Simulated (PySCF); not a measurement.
PBE against PBE0 for molecules with a metal or metalloid centre: HOMO–LUMO gap of the Kohn–Sham levels.

Values in eV, from PySCF. Where two bases are given, the first is that of PBE. PBE0 is a level with its own limits.

| system | basis | PBE | PBE0 | PBE − PBE0 |
|---|---|---|---|---|
| [OH][Al]([OH])[O][Ge]([Cl])([Cl])[Cl] singlet | def2-TZVP | 4.78 | 7.46 | -2.67 |
| Sn(Me)(OH)(NH2)2 singlet | def2-TZVP | 4.67 | 7.03 | -2.36 |
| B(Me)(Vi)(OEt) singlet | def2-SVP | 4.83 | 6.98 | -2.16 |
| Ge(H)2(Et)(Vi) singlet | def2-TZVP | 5.33 | 7.47 | -2.14 |
| Sn(Br)2(OH)2 singlet | def2-TZVP | 3.75 | 5.95 | -2.20 |
| Ge(Et)(Vi)2(NH2) singlet | def2-SVP | 4.39 | 6.81 | -2.42 |
| Zn(Et)(OMe) singlet | def2-TZVP | 4.53 | 6.81 | -2.27 |
| Cl[SiH2][SiH2][GeH3] singlet | def2-TZVP | 5.12 | 7.05 | -1.93 |
| C[N]([SiH3])[GeH3] singlet | def2-TZVP | 4.78 | 6.92 | -2.14 |
| Te(Me)(iPr) singlet | def2-TZVP | 3.38 | 5.23 | -1.85 |
| Si(All)(F)(H)2 singlet | def2-TZVP | 5.05 | 7.13 | -2.08 |
| Si(GeH3)(H)2(OH) singlet | def2-TZVP | 5.39 | 7.44 | -2.05 |
| C[Si](O)(O)/C=C/[Si](O)(O)O singlet | def2-SVP | 4.55 | 6.91 | -2.36 |
| Sn(F)(Br)(OH)2 singlet | def2-TZVP | 4.11 | 6.45 | -2.33 |
| B(Et)(Vi)(OEt) singlet | def2-SVP | 4.94 | 7.26 | -2.31 |
| In(Cl)2(Ph) singlet | def2-TZVP | 4.32 | 6.02 | -1.69 |
| C[Si](C)(C)C#C[SiH2]F singlet | def2-SVP | 5.15 | 7.26 | -2.11 |
| Si(CF3)2(Cl)(F) singlet | def2-TZVP | 6.60 | 9.12 | -2.52 |
| Sn(Me)(Vi)(OH)2 singlet | def2-TZVP | 4.72 | 7.25 | -2.53 |
| Ge(F)(Cl)2(Br) singlet | def2-TZVP | 4.66 | 6.98 | -2.32 |
| Be(Cl)(OSiH3) singlet | def2-TZVP | 6.27 | 8.40 | -2.13 |
| Cl[SiH](Cl)/C=C/[SiH](Cl)Cl singlet | def2-TZVP | 4.57 | 6.79 | -2.23 |
| Te(F)2 singlet | def2-TZVP | 1.85 | 3.93 | -2.08 |
| c1ccc([SiH2]c2nccs2)cc1 singlet | def2-SVP | 4.22 | 6.12 | -1.90 |

The mean difference from PBE0 is -2.20 eV (median -2.18) and the mean absolute one 2.20 eV (median 2.18); PBE lies above in 0 and below in 24 of 24 cases. It is closest for In(Cl)2(Ph) singlet (-1.69), Te(Me)(iPr) singlet (-1.85), c1ccc([SiH2]c2nccs2)cc1 singlet (-1.90) and furthest off for [OH][Al]([OH])[O][Ge]([Cl])([Cl])[Cl] singlet (-2.67), Sn(Me)(Vi)(OH)2 singlet (-2.53), Si(CF3)2(Cl)(F) singlet (-2.52).
